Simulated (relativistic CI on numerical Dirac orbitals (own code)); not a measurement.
**Energy levels of Np42+**

Computed by Dirac-Coulomb-Breit CI, KLI orbitals optimised for each configuration, a model potential for QED, unscaled Slater integrals (own radial code, finite nucleus).

CI space (outside the closed core [Ar] 3d10): 4s2 4p6 4d10 4f5, 4s2 4p6 4d9 4f6, 4s2 4p6 4d10 4f4 5s, 4s2 4p5 4d10 4f6, 4s2 4p6 4d10 4f4 5p, 4s2 4p6 4d10 4f3 5s2, 4s2 4p6 4d10 4f3 5s 5p, 4s 4p6 4d10 4f6, 4s2 4p6 4d10 4f4 5d, 4s2 4p6 4d10 4f3 5p2, 4s2 4p6 4d10 4f3 5s 5d, 4p6 4d10 4f7, 4s2 4p6 4d10 4f4 6p. Levels of other configurations are missing.

The lowest level is 4s2 4p6 4d10 4f5 4G°_5/2, with 36 % of that term; Hund's rules for 4s2 4p6 4d10 4f5 give 6H° with J = 5/2, of which the calculation keeps J, while another term leads.

```tsv
No.	Configuration	Term	J	E (cm⁻¹)	%	Next component (%)	Landé g	jj configuration (%)
1	4s2 4p6 4d10 4f5	4G°	5/2	0	36	24 6H°	0.690	4f5/2^5 (91)
2	4s2 4p6 4d10 4f5	6H°	7/2	84352	50	33 4G°	0.945	4f5/2^4 4f7/2 (92)
3	4s2 4p6 4d10 4f5	6H°	5/2	96874	32	15 4D°	0.920	4f5/2^4 4f7/2 (87)
4	4s2 4p6 4d10 4f5	6F°	3/2	103458	37	35 4F°	0.853	4f5/2^4 4f7/2 (94)
5	4s2 4p6 4d10 4f5	6F°	1/2	115370	48	32 4D°	-0.197	4f5/2^4 4f7/2 (86)
6	4s2 4p6 4d10 4f5	6H°	9/2	124461	41	15 4I°	1.017	4f5/2^4 4f7/2 (75)
7	4s2 4p6 4d10 4f5	2L°	15/2	127139	26	22 4M°	0.997	4f5/2^4 4f7/2 (96)
8	4s2 4p6 4d10 4f5	4I°	11/2	138964	23	21 6H°	1.024	4f5/2^4 4f7/2 (82)
9	4s2 4p6 4d10 4f5	4I°	13/2	144655	22	19 4L°	1.015	4f5/2^4 4f7/2 (84)
10	4s2 4p6 4d10 4f5	6F°	7/2	147493	30	18 4F°	1.143	4f5/2^4 4f7/2 (66)
11	4s2 4p6 4d10 4f5	6F°	9/2	169270	18	17 4G°	1.146	4f5/2^4 4f7/2 (69)
12	4s2 4p6 4d10 4f5	6F°	5/2	187764	25	21 4P°	1.336	4f5/2^4 4f7/2 (60)
13	4s2 4p6 4d10 4f5	4G°	11/2	193339	29	18 2H°	1.180	4f5/2^4 4f7/2 (63)
14	4s2 4p6 4d10 4f5	4I°	9/2	207064	30	20 6H°	0.994	4f5/2^3 4f7/2^2 (81)
15	4s2 4p6 4d10 4f5	6H°	5/2	209221	24	22 6F°	0.913	4f5/2^3 4f7/2^2 (84)
16	4s2 4p6 4d10 4f5	4P°	3/2	212290	27	23 6P°	1.572	4f5/2^4 4f7/2 (72)
17	4s2 4p6 4d10 4f5	4M°	15/2	214746	34	30 4I°	1.073	4f5/2^3 4f7/2^2 (94)
18	4s2 4p6 4d10 4f5	6H°	11/2	218278	34	34 4K°	1.026	4f5/2^3 4f7/2^2 (75)
19	4s2 4p6 4d10 4f5	4F°	3/2	218300	50	26 6F°	0.799	4f5/2^3 4f7/2^2 (87)
20	4s2 4p6 4d10 4f5	6H°	13/2	222338	37	35 4L°	1.047	4f5/2^3 4f7/2^2 (81)
21	4s2 4p6 4d10 4f5	2P°	1/2	226895	58	35 6F°	0.274	4f5/2^3 4f7/2^2 (85)
22	4s2 4p6 4d10 4f5	4H°	7/2	231641	28	26 2G°	0.974	4f5/2^3 4f7/2^2 (72)
23	4s2 4p6 4d10 4f5	4M°	17/2	231762	55	19 4L°	1.014	4f5/2^3 4f7/2^2 (98)
24	4s2 4p6 4d10 4f5	4G°	7/2	242351	40	14 6H°	1.005	4f5/2^3 4f7/2^2 (83)
25	4s2 4p6 4d10 4f5	6F°	9/2	251954	29	26 4I°	1.048	4f5/2^3 4f7/2^2 (66)
26	4s2 4p6 4d10 4f5	4L°	15/2	254141	51	23 4K°	1.000	4f5/2^3 4f7/2^2 (93)
27	4s2 4p6 4d10 4f5	2D°	5/2	255453	24	18 2F°	1.077	4f5/2^3 4f7/2^2 (61)
28	4s2 4p6 4d10 4f5	4H°	9/2	255935	30	27 4G°	1.038	4f5/2^3 4f7/2^2 (87)
29	4s2 4p6 4d10 4f5	4M°	19/2	256368	36	33 2N°	1.035	4f5/2^3 4f7/2^2 (91)
30	4s2 4p6 4d10 4f5	2N°	21/2	259976	46	28 2O°	1.041	4f5/2^3 4f7/2^2 (96)
31	4s2 4p6 4d10 4f5	4H°	11/2	262977	25	23 4I°	1.064	4f5/2^3 4f7/2^2 (87)
32	4s2 4p6 4d10 4f5	2M°	17/2	264221	48	28 2L°	1.003	4f5/2^3 4f7/2^2 (96)
33	4s2 4p6 4d10 4f5	4P°	3/2	265282	34	15 2D°	1.427	4f5/2^3 4f7/2^2 (79)
34	4s2 4p6 4d10 4f5	4K°	13/2	266041	52	27 2K°	0.979	4f5/2^3 4f7/2^2 (92)
35	4s2 4p6 4d10 4f5	4I°	13/2	269878	32	29 2K°	1.047	4f5/2^3 4f7/2^2 (94)
36	4s2 4p6 4d10 4f5	4D°	7/2	272429	29	29 6P°	1.365	4f5/2^3 4f7/2^2 (56)
37	4s2 4p6 4d10 4f5	4G°	5/2	276037	37	36 4F°	0.856	4f5/2^3 4f7/2^2 (83)
38	4s2 4p6 4d10 4f5	4F°	9/2	280080	26	20 2G°	1.076	4f5/2^3 4f7/2^2 (86)
39	4s2 4p6 4d10 4f5	2I°	11/2	281853	27	25 6F°	1.062	4f5/2^3 4f7/2^2 (55)
40	4s2 4p6 4d10 4f5	2K°	15/2	290844	37	24 4I°	1.084	4f5/2^3 4f7/2^2 (86)
41	4s2 4p6 4d10 4f5	4G°	5/2	294037	35	29 6P°	1.152	4f5/2^3 4f7/2^2 (86)
42	4s2 4p6 4d10 4f5	4G°	7/2	298037	22	18 4D°	1.097	4f5/2^3 4f7/2^2 (70)
43	4s2 4p6 4d10 4f5	2H°	11/2	301139	45	19 4I°	1.023	4f5/2^3 4f7/2^2 (85)
44	4s2 4p6 4d10 4f5	2D°	3/2	304397	25	18 6P°	1.304	4f5/2^3 4f7/2^2 (91)
45	4s2 4p6 4d10 4f5	2G°	7/2	305561	18	17 4H°	1.068	4f5/2^3 4f7/2^2 (78)
```

Energies count from the lowest computed level; ° marks odd parity. Filled j subshells are mostly left out of the jj labels.

The mean weight of the leading LS term, summed over parents, in these 45 levels is 34 %, and that of the leading jj configuration (from the same eigenvectors) 82 %, so the LS labels are nominal.

At this charge energies of transitions that change n are usually good to better than 1 %, and those within a shell (Δn = 0) to a few per cent.

LS names give the leading component of a level, which can be under half, so a name can repeat, a term be missing and a line seem to break the LS rules.

The calculation behind this took 24 s of wall time on one thread (processor not recorded).
